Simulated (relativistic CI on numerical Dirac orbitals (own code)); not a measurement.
**Pr¹¹⁺: computed level list**

These numbers are calculated, not measured: Dirac-Coulomb-Breit CI, orbitals from a KLI potential per configuration, model QED, unscaled Slater integrals (own radial code, finite nucleus).

Configurations in the expansion (outside the closed core [Kr]): 4d¹⁰5s², 4d¹⁰5s5p, 4d¹⁰5s4f, 4d¹⁰5s5d, 4d¹⁰4f5d, 4d¹⁰5s5f, 4d¹⁰5p5d, 4d⁹5s²4f, 4d¹⁰5s5g, 4d¹⁰5s6s, 4d¹⁰5s6p, 4d¹⁰4f5g, 4d¹⁰5p5g, 4d¹⁰5s6d, 4d¹⁰5d5f, 4d¹⁰5s7s, 4d⁹5s²5p, 4d¹⁰5s6f, 4d¹⁰5s7p, 4d¹⁰5s7d, 4d¹⁰4f², 4d⁹4f³, 4d¹⁰5p², 4d⁹4f5p², 4d¹⁰4f5p, 4d⁹4f²5p, 4d¹⁰5d², 4d⁹4f5d², 4d¹⁰4f5f, 4d⁹4f²5f, 4d¹⁰5f², 4d⁹4f5f², 4d¹⁰5p5f, 4d⁹4f5p5f. Double excitations out of closed p, d and f shells are left out; levels of such configurations are missing from the list, as are those of other unlisted configurations, and high levels can miss mixing partners. Some configurations lack a partner that the ground configuration has and come out too high, among them 4d⁹5s²5p.

| No. | Configuration | Term | J | E (cm⁻¹) | % | Landé g | jj configuration (%) |
| --- | --- | --- | --- | --- | --- | --- | --- |
| 1 | 4d¹⁰5s² | ¹S | 0 | 0 | 98 |  | closed (98) |
| 2 | 4d¹⁰5s4f | ³F° | 2 | 116939 | 99 | 0.665 | 5s 4f5/2 (99) |
| 3 | 4d¹⁰5s4f | ³F° | 3 | 118035 | 96 | 1.080 | 5s 4f5/2 (74) |
| 4 | 4d¹⁰5s4f | ³F° | 4 | 120190 | 99 | 1.250 | 5s 4f7/2 (99) |
| 5 | 4d¹⁰5s4f | ¹F° | 3 | 127102 | 96 | 1.002 | 5s 4f7/2 (74) |
| 6 | 4d¹⁰5s5p | ³P° | 0 | 135127 | 99 |  | 5s 5p1/2 (99) |
| 7 | 4d¹⁰5s5p | ³P° | 1 | 143134 | 91 | 1.459 | 5s 5p1/2 (89) |
| 8 | 4d¹⁰5s5p | ³P° | 2 | 176188 | 99 | 1.500 | 5s 5p3/2 (99) |
| 9 | 4d¹⁰5s5p | ¹P° | 1 | 211987 | 89 | 1.041 | 5s 5p3/2 (87) |
| 10 | 4d¹⁰4f² | ³H | 4 | 272925 | 98 | 0.803 | 4f5/2^2 (86) |
| 11 | 4d¹⁰4f² | ³H | 5 | 275307 | 100 | 1.032 | 4f5/2 4f7/2 (100) |
| 12 | 4d¹⁰4f² | ³H | 6 | 277825 | 100 | 1.166 | 4f7/2^2 (83) |
| 13 | 4d¹⁰4f² | ³F | 2 | 280716 | 96 | 0.672 | 4f5/2^2 (64) |
| 14 | 4d¹⁰4f² | ¹G | 4 | 282147 | 49 | 1.117 | 4f5/2 4f7/2 (85) |
| 15 | 4d¹⁰4f² | ³F | 3 | 282271 | 98 | 1.082 | 4f5/2 4f7/2 (98) |
| 16 | 4d¹⁰4f² | ³F | 4 | 285825 | 52 | 1.127 | 4f7/2^2 (98) |
| 17 | 4d¹⁰4f5p | ³G | 3 | 291376 | 61 | 0.858 | 4f5/2 5p1/2 (97) |
| 18 | 4d¹⁰4f5p | ³F | 2 | 295389 | 64 | 0.800 | 4f5/2 5p1/2 (88) |
| 19 | 4d¹⁰4f5p | ³F | 3 | 296684 | 44 | 1.137 | 4f7/2 5p1/2 (93) |
| 20 | 4d¹⁰4f5p | ³G | 4 | 299011 | 42 | 1.119 | 4f7/2 5p1/2 (93) |
| 21 | 4d¹⁰4f² | ¹D | 2 | 300772 | 91 | 1.010 | 4f7/2^2 (34) |
| 22 | 4d¹⁰4f² | ¹I | 6 | 306631 | 100 | 0.999 | 4f5/2 4f7/2 (83) |
| 23 | 4d¹⁰4f² | ³P | 0 | 307578 | 97 |  | 4f5/2^2 (65) |
| 24 | 4d¹⁰4f² | ³P | 1 | 308648 | 99 | 1.500 | 4f5/2 4f7/2 (99) |
| 25 | 4d¹⁰4f² | ³P | 2 | 309898 | 95 | 1.478 | 4f7/2^2 (55) |
| 26 | 4d¹⁰4f5p | ³G | 3 | 327478 | 35 | 0.936 | 4f5/2 5p3/2 (92) |
| 27 | 4d¹⁰4f5p | ³F | 4 | 331158 | 54 | 1.157 | 4f7/2 5p3/2 (63) |
| 28 | 4d¹⁰4f5p | ³D | 2 | 335928 | 51 | 0.984 | 4f5/2 5p3/2 (94) |
| 29 | 4d¹⁰5p² | ³P | 0 | 336790 | 53 |  | 5p1/2^2 (67) |
| 30 | 4d¹⁰4f5p | ³G | 5 | 337045 | 100 | 1.200 | 4f7/2 5p3/2 (100) |

Energies count from the lowest computed level; ° marks odd parity. Filled j subshells are mostly left out of the jj labels.

The mean weight of the leading LS term, summed over parents, in these 30 levels is 81 %, and that of the leading jj configuration (from the same eigenvectors) 85 %.

At this charge transitions that keep the count of f electrons are usually good to a few per cent. Terms inside the open d or f shell come out 10 to 20 % too wide with unscaled integrals. Levels and lines within the n = 5 or 6 shells can be off by up to 10 % or somewhat more, and those that change n by about 2 %, since core polarisation is missing. Levels that differ in their count of f electrons can be misplaced by several ten thousand cm⁻¹, since the correlation energy of f electrons is missing or only estimated; rates across such gaps can be off by orders of magnitude.

LS names give the leading component of a level, which can be under half, so a name can repeat, a term be missing and a line seem to break the LS rules.

The run behind this took 9.9 s of wall time on one thread of Intel Xeon Platinum 8488C (Sapphire Rapids). The host was shared with other jobs.
